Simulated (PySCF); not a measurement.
## Ionisation energy (adiabatic, 0 K with zero-point energy, eV)

Energies: ωB97X-D3(BJ)/ma-def2-TZVP (PySCF, density fitting, integration grid level 2) on PBE0-D3(BJ)/def2-SVP structures. ωB97X-D3(BJ) is ωB97X-V with D3(BJ) in place of VV10. Zero-point energies come from unscaled PBE0-D3(BJ)/def2-SVP harmonic frequencies.

| molecule | value |
| --- | --- |
| `C=CN1CC1` (C4H7N) | 7.84 |
| `CB(C)N(C)C` (C4H12BN) | 8.40 |
| `CP(C)C(F)(F)F` (C3H6F3P) | 8.85 |
| 1,3-pentadiyne, `C#CC#CC` (C5H4) | 9.23 |
| `[SiH3]N([SiH3])[SiH3]` (H9NSi3) | 9.23 |
| trimethylborane, `CB(C)C` (C3H9B) | 9.86 |
| 2,3-dihydrothiophene 1,1-dioxide, `O=S1(=O)C=CCC1` (C4H6O2S) | 10.01 |
| 3-butyn-2-one, `C#CC(C)=O` (C4H4O) | 10.05 |
| formic acid, `O=CO` (CH2O2) | 11.21 |

Gas phase, one low conformer a species, no spin-orbit coupling; the best conformer of a species may have been missed, which can turn small differences round.

Notes. 2,3-dihydrothiophene 1,1-dioxide: O1 and O3 are equivalent in the parent, but the relaxed radical cation is symmetry-broken, which is often an artefact of the method; its spin populations, distances and adiabatic value belong to that structure.

Time and hardware: 9 timed runs behind this (inputs of 5 to 18 atoms) took 50 s to 61 min of wall time each (median 9.1 min), on one thread of various AMD EPYC and Arm Neoverse processors. The hosts were shared with other jobs, which can slow a run.
